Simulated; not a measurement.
Re4+, 71 electrons, occupied as [Kr] 4d10 4f14 5s2 5p5 5d3 5f1 (not the ground configuration).

All-electron calculation, Dirac Kohn-Sham, AM05, spin-unpolarised, spherical densities, finite nucleus; open shells fill j = l - 1/2 first; Fermi nuclear charge, rms radius 5.3698 fm. Program: a radial shooting solver on a logarithmic mesh with Libxc functionals.

Energy parts (eV):
total: -454422.42
kinetic: 513527.40
electron-nucleus: -1133115.13
Hartree: 173918.56
exchange-correlation: -8753.24

Orbitals (lengths in bohr, moments of r in powers of bohr; <r^-3> diverges for s and p1/2):
| orbital | occ. | eigenvalue (eV) | <r^4> | <r^-3> |
|---|---|---|---|---|
| 1s1/2 | 2 | -71531.20 | 5.473e-07 | - |
| 2s1/2 | 2 | -12440.42 | 0.00008142 | - |
| 2p1/2 | 2 | -11911.24 | 0.00004887 | - |
| 2p3/2 | 4 | -10473.40 | 0.00007201 | 17090 |
| 3s1/2 | 2 | -2920.703 | 0.003001 | - |
| 3p1/2 | 2 | -2683.567 | 0.002639 | - |
| 3p3/2 | 4 | -2371.353 | 0.003516 | 3886 |
| 3d3/2 | 4 | -1971.268 | 0.002374 | 674.0 |
| 3d5/2 | 6 | -1903.423 | 0.002591 | 570.5 |
| 4s1/2 | 2 | -651.2270 | 0.07000 | - |
| 4p1/2 | 2 | -552.2176 | 0.07605 | - |
| 4p3/2 | 4 | -479.1942 | 0.1014 | 909.2 |
| 4d3/2 | 4 | -316.1965 | 0.1281 | 138.9 |
| 4d5/2 | 6 | -302.6940 | 0.1402 | 115.0 |
| 4f5/2 | 6 | -97.0915 | 0.3562 | 21.74 |
| 4f7/2 | 8 | -94.5578 | 0.3788 | 20.71 |
| 5s1/2 | 2 | -137.0100 | 1.976 | - |
| 5p1/2 | 2 | -106.2692 | 2.825 | - |
| 5p3/2 | 3 | -94.4296 | 3.821 | 146.4 |
| 5d3/2 | 3 | -52.2227 | 10.90 | 14.50 |
| 5d5/2 | 0 | -50.8356 | 11.91 | 11.95 |
| 5f5/2 | 1 | -19.8806 | 180.0 | 0.6080 |
| 5f7/2 | 0 | -19.8135 | 183.4 | 0.5951 |

The highest occupied level is 5f5/2 at -19.881 eV. The configuration is held as typed, so some empty levels lie below it. The density falls to 0.001 e/bohr^3 at r = 4.03 bohr. Summed over all electrons, <r^2> = 39.81 bohr^2, which gives a Langevin (diamagnetic) susceptibility term of -31.5 x 10^-6 cm^3/mol.

Run time: the run behind this took 0.24 s (wall time) on one thread (processor not recorded).
